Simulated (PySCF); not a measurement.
Molecule: `[AlH2][CH]1CC1`, C₃H₇Al.

Mapped SMILES: `[AlH2:1][CH:2]1[CH2:3][CH2:4]1`. Hydrogens are named by the atom that carries them. Ha(C3), Ha(C4) are cis to Al1 on the ring; Hb(C3), Hb(C4) are trans to Al1 on the ring.

Spin–spin couplings on one PBE0-D3(BJ)/def2-SVP geometry, PySCF 2.14, gas phase, non-relativistic, equivalent pairs averaged (without the spin–dipole term); isotopes $^{27}$Al, $^{1}$H, $^{13}$C; functional B3LYP.

Problem. How do the couplings (Hz) change with the basis set? Times are CPU seconds on shared hosts with different chips, so compare them loosely. Far from the basis limit: 6-31G*, pcJ-0, def2-TZVP, cc-pVTZ.

Solution. 
| basis set | functions | $^{1}J$(Al1,H(Al1)) | $^{1}J$(C3,Hb(C3)) | $^{1}J$(C3,Ha(C3)) | $^{1}J$(C2,H(C2)) | $^{1}J$(Al1,C2) | $^{1}J$(C3,C4) | $^{1}J$(C2,C3) | core-s |
| --- | --- | --- | --- | --- | --- | --- | --- | --- | --- |
| 6-31G* | 74 | 223.3 | 172.9 | 172.5 | 156.7 | 123.4 | 27.2 | 16.4 | 7.9 |
| pcJ-0 | 77 | 281.8 | 147.5 | 146.1 | 131.4 | 102.1 | 10.1 | 0.6 | 4.8 |
| def2-TZVP | 172 | 220.5 | 163.3 | 161.7 | 145.3 | 110.1 | 17.4 | 4.6 | 13 |
| pcJ-1 | 182 | 288.9 | 170.8 | 169.7 | 152.7 | 124.0 | 19.8 | 7.4 | 11 |
| cc-pVTZ | 222 | 211.7 | 153.9 | 151.4 | 137.2 | 111.0 | 15.9 | 2.8 | 19 |

The Fermi-contact term samples the wavefunction at the nucleus, which is why sets with added tight s functions (names with J) are made for couplings.

Hardware used for the timed runs behind this: one thread of Arm Neoverse N1 or Intel Xeon Platinum 8259CL (where recorded). Some machines were shared with other jobs.
